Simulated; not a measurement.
Pa L, configuration [Kr] 4d6.

Method: scalar-relativistic Kohn-Sham, SCAN, spin-polarised, spherical densities, finite nucleus; open shells are filled with parallel spins first (spin-orbit coupling, left out, can overturn this in heavy ions); meta-GGA in the generalised Kohn-Sham scheme; Fermi nuclear charge, rms radius 5.6995 fm; computed with a radial shooting solver on a logarithmic mesh with Libxc functionals.

Energy parts (eV):
part                       energy
total                  -694292.35
kinetic                 819460.44
electron-nucleus      -1647915.36
Hartree                 144082.61
exchange-correlation     -9920.04

Orbitals (lengths in bohr, moments of r in powers of bohr; <r^-3> diverges for s and p1/2):
orbital  occ.  eigenvalue (eV)       <r^4>  <r^-3>      <r>
1s up       1        -115441.0   2.079e-07       -  0.01388
1s down     1        -115440.6   2.079e-07       -  0.01388
2s up       1        -23508.22  0.00002853       -  0.05823
2s down     1        -23503.81  0.00002853       -  0.05823
2p up       3        -20012.64  0.00002568   45390  0.05410
2p down     3        -20008.12  0.00002568   45400  0.05409
3s up       1        -7685.954   0.0009642       -   0.1489
3s down     1        -7682.925   0.0009621       -   0.1488
3p up       3        -6702.178    0.001123   11250   0.1523
3p down     3        -6698.627    0.001119   11260   0.1522
3d up       5        -5850.301   0.0008485    1261   0.1382
3d down     5        -5844.946   0.0008461    1261   0.1382
4s up       1        -3465.324     0.01476       -   0.3027
4s down     1        -3446.724     0.01482       -   0.3030
4p up       3        -3108.278     0.01824    3646   0.3172
4p down     3        -3090.254     0.01835    3633   0.3176
4d up       5        -2768.227     0.01903   401.6   0.3162
4d down     1        -2750.307     0.01914   401.4   0.3165

The highest occupied level is 4d down at -2750.3 eV. The spin density at the nucleus is 5.94 e/bohr^3 (1s -22.67, 2s -45.32, 3s 24.78, 4s 49.15).

Empty levels of this run are not shown, since the potential may be unsettled where no density lies.

Timing: the run behind this needed 0.16 s of wall time on one thread (processor not recorded).
